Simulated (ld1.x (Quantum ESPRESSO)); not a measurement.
**PBE PAW dataset for Ce, scalar-relativistic all-electron reference.**

ld1.x (Quantum ESPRESSO) 7.5 was run on this input:

```
&input
   title='Ce', zed=58., rel=1, dft='PBE', iswitch=3,
   config='[Xe] 4f1 5d1 6s1 6p1',
   nld=3, rlderiv=4.25, eminld=-2.0, emaxld=5.0, deld=0.02
 /
 &inputp
   pseudotype=3, lpaw=.true., tm=.true., lloc=-1, rcloc=2.65,
   nlcc=.false.,
   which_augfun='PSQ', rmatch_augfun=2.15,
   file_pseudopw='Ce.UPF', file_wfcaegen='ae.wfc', file_wfcncgen='nc.wfc', file_beta='beta', file_chi='chi', file_wfcusgen='us.wfc'
 /
6
6S  1  0   1.00   0.00  3.35  3.90  0.0
6S  1  0   0.00   4.00  3.35  3.90  0.0
6P  2  1   1.00   0.00  2.80  3.90  0.0
6P  2  1   0.00   3.15  2.80  3.90  0.0
5D  3  2   1.00   0.00  2.65  3.45  0.0
5D  3  2   0.00   1.10  2.65  3.45  0.0
 &test
   configts(1)='5d1 6s1 6p1'
 /
```

Command:

```bash
ld1.x < Ce.in > Ce.out
```

Output (shortened: banner, matrices, multipoles, cross overlaps and the repeated all-electron block are left out):

```
[... start of the log left out ...]
     s(6P/6P) =  1.000000  <r> =   5.7102  <r2> =   37.1555  r(max) =   4.8407

     ------------------------ End of All-electron run ------------------------

     --------------------- Generating PAW atomic setup --------------------

      Generating local potential from pseudized AE potential:
      Matching radius rcloc =   2.6500

      Local pseudo, rcloc= 2.624 Estimated cut-off energy=     3.62 Ry

      Computing core charge for PAW:

       r > 2.72 : true rho core
       r < 2.72 : rho core = a sin(br)/r    a=   1.03  b=   1.01

      Integrated core pseudo-charge :   3.44
      Wfc-us  6S rcutus= 3.914  Estimated cut-off energy=     8.12 Ry
      Wfc-us  6S rcutus= 3.914  Estimated cut-off energy=     4.49 Ry
      Wfc-us  6P rcutus= 3.914  Estimated cut-off energy=     4.62 Ry
      Wfc-us  6P rcutus= 3.914  Estimated cut-off energy=    10.95 Ry
      Wfc-us  5D rcutus= 3.454  Estimated cut-off energy=     9.74 Ry
      Wfc-us  5D rcutus= 3.454  Estimated cut-off energy=    18.25 Ry

     Required augmentation: PSQ   radius:    2.150000
      Problem with multipole  3  1:  3  1 l3=  2      0.0000362

     Q pseudized with Bessel functions
     Expected ecutrho=      94.4116 due to l1=  1   l2=  2

 %%%%%%%%%%%%%%%%%%%%%%%%%%%%%%%%%%%%%%%%%%%%%%%%%%%%%%%%%%%%%%%%%%%%%%%%%%%%%%
     Error in routine new_paw_hamiltonian (1):
     negative rho
 %%%%%%%%%%%%%%%%%%%%%%%%%%%%%%%%%%%%%%%%%%%%%%%%%%%%%%%%%%%%%%%%%%%%%%%%%%%%%%

     stopping ...
```

The run stopped because the spherical valence density built from the smooth waves and the augmentation charge turned negative at some radius.

The run took about 0.19 s on one core of a shared server CPU.
